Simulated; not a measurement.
Program: an electronic-structure code. Geometries: PBE0-D4/def2-TZVP. ΔE: electronic, gas phase. CCSD(T)/CBS adds triple-zeta CCSD(T) − MP2 to the extrapolated MP2 energy (def2 sets, frozen cores). Functionals use def2-TZVPP. HSE06 is defined as in plane-wave codes. Elements past krypton have def2 core potentials. For Br, Cd outer-core shells are correlated without core-valence functions, which leaves a few kJ/mol of doubt a bond. Scalar relativity is left out up to krypton. One conformer a species, not always the lowest.

Reaction (redistribution): `[NH2][Cd][F]` + `COB(Br)Br` → `[NH2][Cd][Br]` + `COB(F)Br`

Task: Is it downhill or uphill in electronic energy at CCSD(T)/CBS, and by how much? (An estimate is asked.)

Result: The calculation gave: Downhill: ΔE = -40.7 kcal/mol.

Task: What do these levels give: r2SCAN-D4, B97M-V, PBE0-D4, ωB97M-V, PBE, BLYP, HSE06, BHLYP, LC-ωPBE, CCSD/def2-TZVPP, HF/def2-QZVPP, MP2/CBS(def2)? (An estimate is asked.)

Result: Computed: r2SCAN-D4 -40.7, B97M-V -40.7, PBE0-D4 -41.5, ωB97M-V -42.3, PBE -38.1, BLYP -38.7, HSE06 -42.1, BHLYP -46.1, LC-ωPBE -40.7, CCSD/def2-TZVPP -42.8, HF/def2-QZVPP -50.5, MP2/CBS(def2) -39.8 kcal/mol.

Largest T1 diagnostic among the species: 0.016.

Leaving LDA and LC-ωPBE aside and taking each functional with its dispersion term where it has one, the values, not all of them listed here, spread over 9.1 kcal/mol, from BHLYP-D4 to revPBE-D4. LDA lies −2.1 kcal/mol from PBE without D4. From PBE to PBE0 (25 % exact exchange), in def2-TZVPP and without D4, ΔE moves by −3.9 kcal/mol.

Wall-clock times of runs on species here (5 to 8 atoms): revPBE-D4/def2-TZVPP single point (4 runs), 1 to 1.8 s each; BHLYP-D4/def2-TZVPP single point (4 runs), 1.4 to 3.3 s each; wB97M-V/def2-TZVPP single point (4 runs), 5.5 to 10 s each; CCSD(T)/def2-TZVPP single point (4 runs), 18 s to 2.5 min each. They ran on 2 to 4 threads of Arm Neoverse V1 or Arm Neoverse V2 (where recorded). Some hosts were shared, and the program was a development build.
